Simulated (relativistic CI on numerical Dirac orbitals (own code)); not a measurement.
## What each ingredient does to the levels of Cf XIX

Base calculation: Dirac-Coulomb-Breit CI, orbitals from a KLI potential per configuration, model QED (radiative potential, 1s self-energy scaled to tabulated hydrogen-like ionisation energies), unscaled Slater integrals.

Configurations in the expansion (outside the closed core [Xe] 4f14): 5d10.6s2, 5d10.6s.5f, 5d10.6s.6p, 5d10.6s.6d, 5d9.6s2.5f, 5d10.6s.6f, 5d10.5f.6d, 5d10.6p.6d, 5d10.6s.6g, 5d10.5f.5g, 5d10.5f2, 5d9.5f3, 5d10.6p2, 5d9.5f.6p2, 5d10.5f.6p, 5d9.5f2.6p. Double excitations out of closed p, d and f shells are left out; levels of such configurations are missing from the list, as are those of other unlisted configurations, and high levels can miss mixing partners.

Variants: (1) valence Slater integrals scaled by 0.9; (2) QED terms removed; (3) configuration mixing switched off. Shifts of the energy above 5d10.6s2 1S_0, in cm⁻¹, for the lowest level and the first level of each name with at least 55 % of one term (blank where a level changes its place among those of its configuration and J or its character, or is not in the variant):

| Level | Base | Δ(1) | Δ(2) | Δ(3) |
| --- | --- | --- | --- | --- |
| 5d10.6s2 1S_0 | 0 | 0 | 0 | 0 |
| 5d10.6s.5f 3F°_2 | 166854 | +1433 | +2895 | +6221 |
| 5d10.6s.5f 3F°_3 | 170972 | +1161 | +2889 | +6148 |
| 5d10.6s.5f 3F°_4 | 187624 | +1421 | +2814 | +6038 |
| 5d10.6s.5f 1F°_3 | 197540 | +325 | +2821 | +6551 |
| 5d10.6s.6p 3P°_0 | 208048 | +2581 | +2175 | +1795 |
| 5d10.6s.6p 3P°_1 | 224026 | +1682 | +2175 | +8355 |
| 5d10.5f2 3H_4 | 364546 | +59 | +5777 | -5968 |
| 5d10.5f2 3F_2 | 374642 | -684 | +5758 | -4877 |
| 5d10.5f2 3H_5 | 383352 | +154 | +5700 | -6167 |
| 5d10.5f2 3F_3 | 390045 | -455 | +5693 | -5591 |
| 5d10.5f2 3H_6 | 398193 | -271 | +5656 | -6167 |
| 5d10.5f2 3P_0 | 405852 | -3455 | +5738 | -4568 |
| 5d10.5f2 3F_4 | 411154 | -571 | +5618 | -5815 |
| 5d10.5f2 3P_1 | 416920 | -3168 | +5700 | -6004 |
| 5d10.5f2 1I_6 | 420439 | -2596 | +5664 | -6167 |
| 5d10.5f.6p 3G_3 | 425684 | -396 | +5096 | -6199 |
| 5d10.5f2 3P_2 | 430000 | -2330 | +5512 | -3834 |
| 5d10.6s.6p 3P°_2 | 438211 | +2187 | +2147 | +3596 |
| 5d10.5f2 1S_0 | 467283 | -5793 | +5506 | -878 |
| 5d10.6s.6p 1P°_1 | 469729 | +143 | +2144 | +22447 |
| 5d10.6p2 3P_0 | 516901 | -3745 | +4514 | -15784 |

At this charge transitions that keep the count of f electrons are usually good to a few per cent. Terms inside the open d or f shell come out 10 to 20 % too wide with unscaled integrals. Levels that differ in their count of f electrons can be misplaced by several ten thousand cm⁻¹, since the correlation energy of f electrons is missing or only estimated; rates across such gaps can be off by orders of magnitude.

Ionisation energy from one configuration of each of the two ions, the ground ones as tabulated or assumed: base 368.444 eV; QED terms removed 368.75 eV. The NIST ASD value (theoretical) is 368 ± 3 eV.

LS names give the leading component of a level, which can be under half, so a name can repeat, a term be missing and a line seem to break the LS rules.

Cost: 4 timed runs behind this took 3 to 3.6 s of wall time each, on one thread of Intel Xeon Platinum 8259CL (Skylake/Cascade Lake). The hosts were shared with other jobs.
